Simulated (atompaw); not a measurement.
# Pseudopotential generation for Fr: PAW (atompaw), PBEsol, scalar-relativistic.

Fr, PAW, made with atompaw 4.2.0.5 (PBEsol, scalar-relativistic). Core [Rn], reference 6d0 7s0 7p1. Waves: 7s (bound, empty): rc 3.00 bohr; 7s channel at 0.85 Ry: rc 3.00 bohr; 7p (bound): rc 3.00 bohr; 7p channel at 0.75 Ry: rc 3.00 bohr; 6d (bound, empty): rc 3.00 bohr; 6d channel at 2.05 Ry: rc 3.00 bohr. Local part: troulliermartins scheme with l = 3 at 0.5 Ry, radius 2.20 bohr. Core correction: smooth core density matched at 1.85 bohr. Augmentation charge: gaussian compensation charge, radius 2.70 bohr; PAW radius 3.00 bohr; waves and projectors: custom polynom gramschmidtortho.

All-electron outer shells of the reference configuration (PBEsol, scalar-relativistic, ld1.x):

```csv
shell,level (eV),outermost node (bohr),outermost maximum (bohr)
6s,-30.05,0.88,1.58
6p,-13.71,1.01,1.93
7s,-2.88,2.11,4.41
7p,-1.26,2.77,7.18
6d,-0.99,1.28,3.57
```

Q: Does the generator finish with these settings?

A: Yes, a potential is produced.

Q: Estimate the cutoffs (Ry, on a coarse ladder) from which the occupation-weighted sum of valence levels, in a spherical-Bessel basis at the reference potential, stays within 10 and 1 mRy of its value at 400 Ry.

A: 6 Ry and 6 Ry.

Q: Does the potential have ghost states?

A: Ghost states, extra bound levels that the all-electron valence spectrum of the same l lacks: s at -58.1 eV, s at -30.3 eV, p at -13.7 eV. A true bound ghost makes a file unfit for plane-wave use.

Q: Is the overlap operator S = 1 + Σ q|β⟩⟨β| positive definite (Bessel basis up to 400 Ry)?

A: Yes: its lowest eigenvalue is 0.15 (s channel).

The atompaw run behind this took 14 s on one thread (processor not recorded).
